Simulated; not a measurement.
All-electron atom: Ti in [Ar] 3d1 4s2 5s1 (not the ground configuration).

Calculated with a radial shooting solver on a logarithmic mesh with Libxc functionals: scalar-relativistic Kohn-Sham, LDA (Slater exchange, VWN5 correlation), spin-polarised, spherical densities, point nucleus; open shells are filled with parallel spins first.

Energy parts (eV):
| part | energy |
|---|---|
| total | -23169.691 |
| kinetic | 23352.308 |
| electron-nucleus | -54949.571 |
| Hartree | 9508.349 |
| exchange-correlation | -1080.776 |

Orbitals (lengths in bohr, moments of r in powers of bohr; r(max) is where P^2 peaks):
| orbital | occ. | eigenvalue (eV) | <r^4> | <1/r> | r(max) |
|---|---|---|---|---|---|
| 1s up | 1 | -4865.658 | 0.0001100 | 21.76 | 0.04565 |
| 1s down | 1 | -4865.651 | 0.0001100 | 21.76 | 0.04565 |
| 2s up | 1 | -546.0706 | 0.02783 | 4.533 | 0.2696 |
| 2s down | 1 | -545.6982 | 0.02776 | 4.535 | 0.2695 |
| 2p up | 3 | -454.4609 | 0.02237 | 4.443 | 0.2196 |
| 2p down | 3 | -454.1676 | 0.02230 | 4.445 | 0.2195 |
| 3s up | 1 | -72.0464 | 2.126 | 1.413 | 0.8656 |
| 3s down | 1 | -71.0457 | 2.136 | 1.412 | 0.8657 |
| 3p up | 3 | -48.3159 | 3.100 | 1.288 | 0.8937 |
| 3p down | 3 | -47.3353 | 3.131 | 1.286 | 0.8940 |
| 3d up | 1 | -12.8982 | 12.87 | 0.9715 | 0.9319 |
| 3d down | 0 | -12.0010 | 13.99 | 0.9630 | 0.9350 |
| 4s up | 1 | -8.7621 | 171.2 | 0.4378 | 2.598 |
| 4s down | 1 | -8.4256 | 177.2 | 0.4314 | 2.631 |
| 4p up | 0 | -4.6232 | 476.5 | 0.3467 | 3.131 |
| 4p down | 0 | -4.3688 | 475.3 | 0.3436 | 3.174 |
| 5s up | 1 | -1.5871 | 8695 | 0.1519 | 7.623 |
| 5s down | 0 | -1.2927 | 10540 | 0.1461 | 7.812 |
| 4d up | 0 | -0.8082 | 10200 | 0.1538 | 7.183 |
| 4d down | 0 | -0.5546 | 14080 | 0.1475 | 7.393 |
| 6s up | 0 | -0.1165 | 274300 | 0.07095 | 16.67 |
| 6s down | 0 | -0.0619 | 551000 | 0.06263 | 18.05 |

The highest occupied level is 5s up at -1.587 eV. The configuration is held as typed, so some empty levels lie below it. Summed over all electrons, <r^2> = 112.3 bohr^2, which gives a Langevin (diamagnetic) susceptibility term of -88.9 x 10^-6 cm^3/mol. The density falls to 0.001 e/bohr^3 at r = 4.52 bohr.

The calculation behind this took 0.19 s (wall time) on one thread (processor not recorded).
